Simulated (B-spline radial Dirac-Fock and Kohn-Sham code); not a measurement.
## Np³⁹⁺: scattering cross sections and density moments

System: the Np³⁹⁺ ion, [Kr] 4d10 4f8.

Model: Dirac-Fock densities. Program: a radial finite-basis atomic code.

- Sum of ⟨r⟩: 11.33 bohr
- Sum of ⟨r²⟩: 3.503 bohr²
- Sum of ⟨1/r⟩: 746.84 per bohr
- Langevin diamagnetic susceptibility: -2.77 × 10⁻⁶ cm³/mol
- Lamb shielding (α²/3)Σ⟨1/r⟩: 13260 ppm

Coherent scattering is the Thomson cross section weighted by f₀², without anomalous dispersion; incoherent scattering is Klein-Nishina weighted by S. The Lamb formula is the non-relativistic shielding expression. Electron correlation is left out. A dash stands where the photon energy is too low for the approximation behind that column; near and below the binding energies the other columns are rough too.

```tsv
hν (keV)	coherent (b)	incoherent (b)	incoherent per electron (b)
1	1934	–	–
8.0478	1609	–	–
10	1469	–	–
30	527.8	11.63	0.215
50	268.9	16.07	0.298
100	91.39	19.41	0.360
500	5.269	14.87	0.275
1000	1.401	11.18	0.207
```

Incoherent scattering overtakes coherent scattering between 100 and 500 keV.

Values without a named source are computed, but for edge energies of neutral atoms, which are taken from tables.
